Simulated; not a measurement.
Question: Calculated with a radial shooting solver on a logarithmic mesh with Libxc functionals: Dirac Kohn-Sham, LDA (Slater exchange, Perdew-Wang correlation), spin-unpolarised, spherical densities, finite nucleus; open shells are shared between the two j in proportion to 2j + 1; Fermi nuclear charge, rms radius of each element as measured or else 0.836 A^(1/3) + 0.57 fm. Each species is in its NIST ground configuration. Rank Zr, Rf, Ti, Hf by Delta-SCF ionisation energy (eV), largest first.

Answer: Ti 7.529, Zr 7.345, Hf 6.733, Rf 5.895.

Cost: 8 timed runs behind this needed 0.06 to 0.18 s of wall time each (median 0.12 s), on one thread (processor not recorded).
